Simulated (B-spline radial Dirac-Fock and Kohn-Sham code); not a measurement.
**Binding energies of Bh at several levels of theory**

System: neutral bohrium, [Rn] 5f14 6d5 7s1 7p1 (an excited configuration).

The density-functional columns are spherical, spin-unpolarised Dirac-Kohn-Sham results without Breit or QED terms: −ε is minus the orbital energy of the initial state and ΔSCF the difference of two total energies. The reference in the last column comes from multi-electron Dirac-Fock with separately optimised hole states, Breit and Lamb-shift corrections added in first order. All numbers are from a radial finite-basis atomic code, in eV; a selection of levels is shown. For the 1s level of heavy atoms much of the gap between ΔSCF and the reference is the Breit and QED part, -1273.0 eV here; for other levels the error of the functional can be larger.

```
level    LDA −ε  LDA ΔSCF  Dirac-Fock
    K  169129.3  170140.4    168843.9
   L1   33612.9   33810.4     33785.8
   L2   32682.4   32951.0     32740.6
   L3   24301.0   24482.3     24458.0
   M1    8882.5    8939.9      9015.8
   M2    8433.3    8497.2      8531.8
   M3    6428.5    6478.3      6536.4
   M4    5720.3    5781.8      5801.3
   M5    5358.1    5415.4      5444.4
   N1    2464.0    2487.4      2545.4
   N2    2248.0    2271.9      2315.4
   N3    1687.4    1707.4      1753.4
   N4    1348.2    1368.9      1397.7
   N5    1253.4    1273.2      1302.5
   N6     806.6     828.3       833.5
   N7     779.3     800.5       806.8
   O1     605.6     616.7       639.6
   O2     511.7     522.6       539.2
   O3     356.7     366.3       387.4
   O4     219.5     228.6       239.9
   O5     197.1     205.9       217.5
   O6     39.95     47.53       45.64
   O7     35.86     43.30       41.64
   P2     67.90     73.92       74.88
   P3     40.10     45.38       46.22
 P4,5      6.40     10.48        8.79
   Q1      8.89     12.26       10.72
 Q2,3      2.46      4.78        3.90
```

Values without a named source are computed, but for edge energies of neutral atoms, which are taken from tables.
